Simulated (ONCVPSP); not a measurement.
## copper: ONCV pseudisation with LDA (Perdew-Wang 92), scalar-relativistic reference atom.

Cu, optimised norm-conserving Vanderbilt (ONCV), made with ONCVPSP 4.0.1 (LDA (Perdew-Wang 92), scalar-relativistic). Core [Ne], reference 3s2 3p6 3d10 4s1. Waves: 3s+4s: rc 1.25 bohr, ncon 4, nbas 8, qcut 12.7 1/bohr, 2 projectors; 3p: rc 1.00 bohr, ncon 4, nbas 9, qcut 16.9 1/bohr, 2 projectors, debl 0.4 Ha; 3d: rc 1.60 bohr, ncon 3, nbas 7, qcut 10 1/bohr, 2 projectors, debl 3.4 Ha. Local part: polynomial inside 0.65 bohr (lpopt 3, dvloc0 1 Ha). Core correction: Teter function, fcfact 2.25, rcfact 1.2.

In the p channel the program set the typed energies aside and used -2.647, 0.250 Ha.

All-electron outer shells of the reference configuration (LDA (PZ), scalar-relativistic, ld1.x):

```json
{"shell": "2p", "level (eV)": "-916.44", "outermost node (bohr)": "–", "outermost maximum (bohr)": "0.16"}
{"shell": "3s", "level (eV)": "-114.15", "outermost node (bohr)": "0.29", "outermost maximum (bohr)": "0.61"}
{"shell": "3p", "level (eV)": "-72.03", "outermost node (bohr)": "0.26", "outermost maximum (bohr)": "0.62"}
{"shell": "3d", "level (eV)": "-5.32", "outermost node (bohr)": "–", "outermost maximum (bohr)": "0.60"}
{"shell": "4s", "level (eV)": "-4.87", "outermost node (bohr)": "0.89", "outermost maximum (bohr)": "2.24"}
```

Results:

```json
{
 "Cutoffs needed": "44 Ha and 78 Ha (the cutoffs (Ha) at which the residual kinetic energy of the hardest occupied pseudo-wave falls to 1 and 0.1 mHa per electron)",
 "Ghost test": "no bound ghost flagged; no localised positive-energy state flagged",
 "Configuration tests": "1 of 4 tests not solved or not reliable",
 "rms error of d²Exc/dni dnj": "3.55 mHa without and 2.04 mHa with the model core"
}
```

Generation and tests took about 4.2 s on one core of a shared server CPU.
